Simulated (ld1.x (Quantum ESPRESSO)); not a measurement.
**americium: excitation energies, all-electron against TM semilocal**

Am, norm-conserving Troullier–Martins (semilocal form), made with ld1.x (Quantum ESPRESSO) 7.5 (PBE, scalar-relativistic). Core [Xe] 4f14 5d10 6s2, reference 5f7 6p6 6d0 7s0 7p0 (charge +2). Waves: 6p (bound): rc 2.10 bohr; 6d (bound, empty): rc 3.80 bohr; 5f (bound): rc 1.35 bohr; 7s (bound, empty): rc 3.05 bohr. Local part: the s channel. Core correction: none.

Energies are relative to the spin-unpolarised reference configuration 5f7 6p6 6d0 7s0 7p0; without spin polarisation the order of configurations can differ from experiment. Not all tests gave a result: 1 of 7 tests not solved or not reliable. Left out of the table: 5f7 6p6 6d0 7s1 7p1 (an occupied level unbound or not found, printed error -12.8 eV).

```json
{"valence configuration": "5f7 6p6 6d0 7s2 7p0", "charge": "0", "ΔE all-electron (eV)": "-18.267", "error AE − PS (meV)": "+25"}
{"valence configuration": "5f7 6p6 6d0 7s1 7p0", "charge": "+1", "ΔE all-electron (eV)": "-11.876", "error AE − PS (meV)": "+12"}
{"valence configuration": "5f6 6p6 6d0 7s0 7p0", "charge": "+3", "ΔE all-electron (eV)": "22.692", "error AE − PS (meV)": "+7.9"}
{"valence configuration": "5f6 6p6 6d1 7s1 7p0", "charge": "+1", "ΔE all-electron (eV)": "-8.586", "error AE − PS (meV)": "-104"}
```

**Question.** What are ΔE and the potential's error for 5f6 6p6 6d1 7s2 7p0?

**Answer.** ΔE = -15.619 eV all-electron; the error (AE − PS) is -154 meV.

**Question.** What are ΔE and the potential's error for 5f6 6p6 6d0 7s2 7p0?

**Answer.** ΔE = -10.344 eV all-electron; the error (AE − PS) is -198 meV.

Levels in the configuration 5f6 6p6 6d0 7s2 7p0:

```tsv
level	all-electron (eV)	pseudo (eV)
5f	-13.681	-14.059
6p	-32.969	-33.158
7s	-10.371	-10.299
```

ld1.x printed “convergence not achieved” for 4 of the counted tests; their residual had stalled under 1e-8, short of the target of 1e-14.

The run behind this took 3.4 s on one thread (processor not recorded).
